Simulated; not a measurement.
The same path of ClH5OSi2 (9 atoms, charge 0, multiplicity 1) was run twice with different band settings. Lost on the way: Si3–H8. Made: O2–H8.

The calculation used RKS r2SCAN-D4/def2-SVP.

Relaxed end points:

```xyz
9
Properties=species:S:1:pos:R:3
Si 0.407 1.534 0.265
O -0.398 0.176 -0.266
Si -0.557 -1.454 -0.359
Cl 1.123 -2.369 0.435
H 0.680 2.414 -0.905
H 1.690 1.147 0.918
H -0.455 2.259 1.241
H -1.732 -1.894 0.435
H -0.670 -1.859 -1.782
```

```xyz
9
Properties=species:S:1:pos:R:3
Si 0.276 1.379 0.293
O -0.347 -0.004 -0.544
Si -0.739 -1.607 0.647
Cl 1.088 -2.519 -0.087
H 0.738 2.299 -0.781
H 1.399 0.971 1.173
H -0.870 1.933 1.047
H 0.172 -0.332 -1.302
H -1.629 -2.166 -0.462
```

Common settings: movable images 7; climbing image yes; optimiser quadratic models (default); start path through a guess of the saddle point; force threshold 0.05 eV/Å; end points relaxed.

| run | spring | iteration limit |
| --- | --- | --- |
| 1 | 5.0 eV/Å² | 60 |
| 2 | 50.0 eV/Å² | 57 |

Q: What does each run give, and how far can it be trusted?

A: Run 1: converged after 49 iterations, highest image 3.337 eV above the first end. The profile has 2 maxima (images 3, 6) with wells between them (image 5): this band takes more than one step, which may be the mechanism or a detour left from its start path. Neighbouring images differ by up to 3.3 eV, so the band resolves the path poorly. A vibrational analysis at the climbing image gives one clearly imaginary mode, 1370i cm⁻¹: a first-order saddle point.
Run 2: converged after 30 iterations, highest image 3.336 eV above the first end. The profile has 2 maxima (images 3, 6) with wells between them (image 4): this band takes more than one step, which may be the mechanism or a detour left from its start path. Neighbouring images differ by up to 2.5 eV, so the band resolves the path poorly. Another band between the same ends (7 images) ends at a top of the same energy, where a vibrational analysis finds 1 clearly imaginary mode.
The orbitals stay closed-shell, which can raise the energy where a bond breaks towards radicals; this wasn't checked here.

Wall times: r2SCAN-D4/def2-SVP relaxation (2 runs, 9 atoms), 56 s to 1.8 min each; r2SCAN-D4/def2-SVP vibrational analysis, 88 s; r2SCAN-D4/def2-SVP path search (2 runs, 9 atoms), 9.9 to 16 min each. They ran on 2 threads of AMD EPYC 7R43 (Zen 3). Launch command: `dft run input.yaml --threads 2 --pin off --max-ram 3072MiB --backend cpu --events-out ev --progress --plain --runs-dir out`. The times give a sense of scale, and aren't a controlled comparison. The hosts were shared with other jobs. The program was a development build.
